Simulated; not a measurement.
Gas-phase electronic energies from the program, PBE0-D4/def2-TZVP geometries. CBS: MP2 limit from def2 TZ/QZ plus the TZ coupled-cluster correction, frozen cores. Functionals use def2-TZVPP. For Sc outer-core shells are correlated without core-valence functions, which leaves a few kJ/mol of doubt a bond. Scalar relativity is left out up to krypton. One conformer a species, not always the lowest.

Reaction (redistribution): `CCB(O)OC` + `[CH3][Sc]([F])[F]` → `CCB(C)O` + `C[O][Sc]([F])[F]`

```csv
level,ΔE (kcal/mol)
r2SCAN-D4,-17.6
ωB97X-V,-17.1
ωB97M-V,-16.0
PBE,-18.5
r2SCAN,-17.6
PBE0,-17.3
SCS-MP2/def2-TZVPP,-18.0
CCSD/def2-TZVPP,-16.7
```

**Question.** What does CCSD(T)/CBS give? (An estimate is asked.)

**Answer.** Computed: -16.9 kcal/mol. The listed levels differ from it by -0.7, -0.2, 0.9, -1.6, -0.7, -0.4, -1.1, 0.2 kcal/mol.

Largest T1 diagnostic among the species: 0.016.

From PBE to PBE0 (25 % exact exchange), in def2-TZVPP and without D4, ΔE moves by +1.2 kcal/mol. In def2-TZVPP, CCSD(T) changes the Hartree–Fock value by −1.7 kcal/mol (the triples alone add −0.4 kcal/mol) and MP2 changes it by −2.8 kcal/mol.

CCSD(T)/CBS has its own doubt, a few kJ/mol and more with outer-core shells, so smaller differences from it don't rank the levels.

Wall times of runs on species here: CCSD(T)/def2-TZVPP single point (4 runs), 13 s to 4.1 min each. They ran on 2 to 4 threads of various AMD EPYC and Arm Neoverse processors, plus one NVIDIA H100 GPU for one of the runs. Shared hosts and GPUs; development build.
